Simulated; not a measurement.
Reaction (formal exchange of groups at a B–Si bond): `OB[Si](F)(F)Cl` + `CCO` → `OBCO` + `C[Si](F)(F)Cl`

Program: an electronic-structure code. Geometries: PBE0-D4/def2-TZVP. ΔE: electronic, gas phase. CBS: MP2 limit from def2 TZ/QZ plus the TZ coupled-cluster correction, frozen cores. DFT in def2-TZVPP. B3LYP here is the variant with VWN-RPA as its local correlation; programs differ in this. One conformer a species, not always the lowest.

`OB[Si](F)(F)Cl`:

Cartesian coordinates in Å:
```
O -0.901 0.903 -1.343
B 0.128 0.749 -0.493
Si 0.171 -0.911 0.651
F 1.608 -1.585 0.634
F -0.850 -2.036 0.201
Cl -0.256 -0.435 2.588
H -0.881 1.726 -1.842
H 0.982 1.588 -0.396
```

`CCO`:

```xyz
9

C     0.771   -0.333   -0.360
C    -0.633    0.188   -0.138
O    -1.040    0.111    1.213
H     1.032   -0.304   -1.421
H     0.859   -1.363   -0.008
H     1.505    0.276    0.177
H    -1.353   -0.417   -0.694
H    -0.719    1.218   -0.513
H    -0.423    0.624    1.742
```

`OBCO`:

Cartesian coordinates in Å:
```
O -0.666 0.013 -1.394
B 0.018 0.665 -0.420
C 0.365 -0.151 0.864
O -0.072 -1.495 0.878
H -0.862 0.545 -2.168
H 0.333 1.817 -0.555
H 1.457 -0.114 1.013
H -0.047 0.383 1.736
H -0.526 -1.663 0.047
```

`C[Si](F)(F)Cl`:

Cartesian coordinates in Å:
```
C -0.590 -0.490 -0.662
Si 0.540 0.371 0.493
F 1.553 -0.646 1.158
F 1.416 1.447 -0.268
Cl -0.449 1.324 1.987
H -0.017 -0.985 -1.450
H -1.177 -1.242 -0.132
H -1.277 0.221 -1.126
```

Task: Is it downhill or uphill in electronic energy at CCSD(T)/CBS, and by how much? (An estimate is asked.)

Result: Computed: Downhill: ΔE = -77.7 kJ/mol.

Task: What do these levels give: PBE-D4, B3LYP-D4, r2SCANh-D4, BHLYP-D4, PBE0, BHLYP, RPA@PBE/def2-TZVPP, HF/def2-TZVPP, SCS-MP2/def2-TZVPP, CCSD/def2-TZVPP, HF/def2-QZVPP, CCSD/CBS(def2)? (An estimate is asked.)

Result: Computed: PBE-D4 -70.4, B3LYP-D4 -74.2, r2SCANh-D4 -82.7, BHLYP-D4 -78.3, PBE0 -74.9, BHLYP -78.2, RPA@PBE/def2-TZVPP -67.1, HF/def2-TZVPP -75.1, SCS-MP2/def2-TZVPP -75.4, CCSD/def2-TZVPP -75.8, HF/def2-QZVPP -75.5, CCSD/CBS(def2) -78.1 kJ/mol.

Largest T1 diagnostic among the species: 0.013.

From BLYP to BHLYP (50 % exact exchange), in def2-TZVPP and without D4, ΔE moves by −9.9 kJ/mol. At CCSD(T), def2-SVP lies +15.4 kJ/mol from the extrapolated value and def2-TZVPP +2.3 kJ/mol.

Wall times of runs on species here (8 to 9 atoms): CCSD(T)/def2-SVP single point (4 runs), 1.9 to 4.6 s each; PBE0-D4/def2-TZVPP single point (4 runs), 1.6 to 2.8 s each; B3LYP-D4/def2-TZVPP single point (4 runs), 2.5 to 4.3 s each; r2SCANh-D4/def2-TZVPP single point (4 runs), 2.5 to 4.8 s each; PBE0-D4/def2-TZVP relaxation (4 runs), 12 to 49 s each; PBE0-D4/def2-TZVP vibrational analysis (4 runs), 60 s to 1.9 min each. They ran on 2 to 4 threads of Arm Neoverse V2 or Intel Xeon Platinum 8488C (where recorded). Some hosts were shared, and the program was a development build.
